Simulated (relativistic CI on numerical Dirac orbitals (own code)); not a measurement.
## Line list: Electric-dipole lines, Bh LXV

These numbers are calculated, not measured: Dirac-Coulomb-Breit CI, separate exchange-only KLI orbitals for each configuration, QED by a radiative potential, unscaled Slater integrals (own radial code, finite nucleus).

Configurations in the expansion (outside the closed core [Ar] 3d10): 4s²4p⁶4d⁷, 4s²4p⁶4d⁶4f, 4s²4p⁵4d⁸, 4s²4p⁵4d⁷4f, 4s4p⁶4d⁸, 4s4p⁶4d⁷4f, 4s²4p⁶4d⁶5s, 4s²4p⁶4d⁵4f5s, 4s²4p⁶4d⁶5p, 4s²4p⁵4d⁷5s, 4s²4p⁶4d⁶5f, 4s²4p⁶4d⁵5s5p, 4p⁶4d⁸4f, 4s²4p⁶4d⁶6s, 4s4p⁶4d⁷5s, 4p⁶4d⁹, 4p⁵4d¹⁰, 4p⁵4d⁹4f, 4s²4p⁶4d⁵5s², 4s²4p⁶4d⁴4f5s², 4s²4p⁵4d⁵4f5s², 4s4p⁶4d⁵4f5s², 4p⁶4d⁸5s, 4p⁵4d⁹5s, 4p⁵4d⁸4f5s, 4p⁶4d⁷5s², 4p⁶4d⁶4f5s², 4p⁵4d⁸5s², 4p⁵4d⁷4f5s². Double excitations out of closed p, d and f shells are left out; levels of such configurations are missing from the list, as are those of other unlisted configurations, and high levels can miss mixing partners.

| λ vac (nm) | Lower | Upper | A (s⁻¹) | E lower (Ry) | E upper (Ry) |
| --- | --- | --- | --- | --- | --- |
| 2.2816 | 4s²4p⁶4d⁷ ⁴F9/2 [1] | 4s²4p⁶4d⁶4f ²F°7/2 [163] | 3.14e+12 | 0.0000 | 39.9399 |
| 2.3067 | 4s²4p⁶4d⁷ ⁴F7/2 [4] | 4s²4p⁶4d⁶4f ²D°5/2 [305] | 3.83e+12 | 8.8082 | 48.3131 |
| 2.3120 | 4s²4p⁶4d⁷ ²D5/2 [3] | 4s²4p⁶4d⁶4f ²D°3/2 [178] | 6.75e+12 | 1.1253 | 40.5405 |
| 2.3146 | 4s²4p⁶4d⁷ ⁴F9/2 [1] | 4s²4p⁶4d⁶4f ⁴D°7/2 [149] | 5.42e+12 | 0.0000 | 39.3704 |
| 2.3212 | 4s²4p⁶4d⁷ ⁴F9/2 [1] | 4s²4p⁶4d⁶4f ²G°7/2 [146] | 2.65e+12 | 0.0000 | 39.2592 |
| 2.3273 | 4s²4p⁶4d⁷ ⁴P5/2 [7] | 4s²4p⁶4d⁶4f ⁴D°3/2 [314] | 9.45e+12 | 9.4406 | 48.5970 |
| 2.3297 | 4s²4p⁶4d⁷ ⁴F7/2 [4] | 4s²4p⁶4d⁶4f ⁴F°7/2 [292] | 2.81e+12 | 8.8082 | 47.9228 |
| 2.3357 | 4s²4p⁶4d⁷ ⁴F9/2 [1] | 4s²4p⁶4d⁶4f ⁴F°9/2 [140] | 8.27e+12 | 0.0000 | 39.0143 |
| 2.3372 | 4s²4p⁶4d⁷ ²D5/2 [3] | 4s²4p⁶4d⁶4f ²D°5/2 [167] | 5.18e+12 | 1.1253 | 40.1154 |
| 2.3396 | 4s²4p⁶4d⁷ ²P3/2 [2] | 4s²4p⁶4d⁶4f ²P°3/2 [155] | 8.50e+12 | 0.6650 | 39.6146 |
| 2.3423 | 4s²4p⁶4d⁷ ⁴F9/2 [5] | 4s²4p⁶4d⁶4f ⁴D°7/2 [299] | 3.23e+12 | 9.1244 | 48.0300 |
| 2.3429 | 4s²4p⁶4d⁷ ⁴F9/2 [1] | 4s²4p⁶4d⁶4f ²G°9/2 [138] | 1.70e+12 | 0.0000 | 38.8954 |
| 2.3434 | 4s²4p⁶4d⁷ ⁴F9/2 [5] | 4s²4p⁶4d⁶4f ²G°9/2 [297] | 3.63e+12 | 9.1244 | 48.0114 |
| 2.3477 | 4s²4p⁶4d⁷ ²D5/2 [3] | 4s²4p⁶4d⁶4f ²F°7/2 [163] | 8.71e+12 | 1.1253 | 39.9399 |
| 2.3487 | 4s²4p⁶4d⁷ ⁴F9/2 [5] | 4s²4p⁶4d⁶4f ⁴F°7/2 [292] | 3.36e+12 | 9.1244 | 47.9228 |
| 2.3534 | 4s²4p⁶4d⁷ ²P3/2 [2] | 4s²4p⁶4d⁶4f ²D°5/2 [150] | 8.32e+12 | 0.6650 | 39.3867 |
| 2.3553 | 4s²4p⁶4d⁷ ²F5/2 [11] | 4s²4p⁶4d⁶4f ²G°7/2 [319] | 5.50e+12 | 10.1089 | 48.7992 |
| 2.3602 | 4s²4p⁶4d⁷ ⁴F9/2 [1] | 4s²4p⁶4d⁶4f ²H°11/2 [131] | 2.47e+12 | 0.0000 | 38.6101 |
| 2.3618 | 4s²4p⁶4d⁷ ²D3/2 [12] | 4s²4p⁶4d⁶4f ²F°5/2 [332] | 6.61e+12 | 11.1454 | 49.7288 |
| 2.3627 | 4s²4p⁶4d⁷ ⁴F9/2 [1] | 4s²4p⁶4d⁶4f ⁴G°11/2 [130] | 6.74e+12 | 0.0000 | 38.5694 |
| 2.3664 | 4s²4p⁶4d⁷ ²F7/2 [10] | 4s²4p⁶4d⁶4f ²G°9/2 [310] | 7.19e+12 | 9.9589 | 48.4670 |
| 2.3666 | 4s²4p⁶4d⁷ ⁴F7/2 [4] | 4s²4p⁶4d⁶4f ⁴G°9/2 [270] | 2.25e+12 | 8.8082 | 47.3138 |
| 2.3692 | 4s²4p⁶4d⁷ ²H11/2 [9] | 4s²4p⁶4d⁶4f ²H°11/2 [298] | 6.08e+12 | 9.5520 | 48.0150 |
| 2.3694 | 4s²4p⁶4d⁷ ²H11/2 [9] | 4s²4p⁶4d⁶4f ²G°9/2 [297] | 3.80e+12 | 9.5520 | 48.0114 |
| 2.3708 | 4s²4p⁶4d⁷ ⁴F7/2 [4] | 4s²4p⁶4d⁶4f ⁴G°9/2 [267] | 3.55e+12 | 8.8082 | 47.2448 |
| 2.3724 | 4s²4p⁶4d⁷ ²H11/2 [9] | 4s²4p⁶4d⁶4f ²I°13/2 [296] | 8.08e+12 | 9.5520 | 47.9629 |
| 2.3901 | 4s²4p⁶4d⁷ ²H9/2 [15] | 4s²4p⁶4d⁶4f ²H°11/2 [374] | 4.98e+12 | 18.4362 | 56.5630 |
| 2.3902 | 4s²4p⁶4d⁷ ⁴F9/2 [5] | 4s²4p⁶4d⁶4f ²H°11/2 [268] | 6.42e+12 | 9.1244 | 47.2493 |
| 2.3942 | 4s²4p⁶4d⁷ ²G7/2 [17] | 4s²4p⁶4d⁶4f ²H°9/2 [377] | 6.80e+12 | 18.5524 | 56.6134 |
| 2.9957 | 4s²4p⁶4d⁷ ⁴F9/2 [1] | 4s²4p⁶4d⁶4f ⁴G°11/2 [41] | 9.11e+11 | 0.0000 | 30.4190 |

Terms are leading LS components. Brackets give the number of a level in order of energy, since labels repeat. The list gives strong lines, with weight on those to low levels, without lines whose two gauges differ by over a factor of 2.5, among the lowest 400 of 10512 levels, so that lines to higher ones, which can be the strongest, are missing. Levels whose partners in the same complex of configurations lie outside the list can be far off, and so can their lines. Rates are taken at the computed energies, electric ones in the length gauge.

At this charge energies of transitions that change n are usually good to better than 1 %, and those within a shell (Δn = 0) to a few per cent.

LS names give the leading component of a level, which can be under half, so a name can repeat, a term be missing and a line seem to break the LS rules.

The run behind this took 15 s (wall time) on one thread of Arm Neoverse V2. The host was shared with other jobs, which can slow a run.
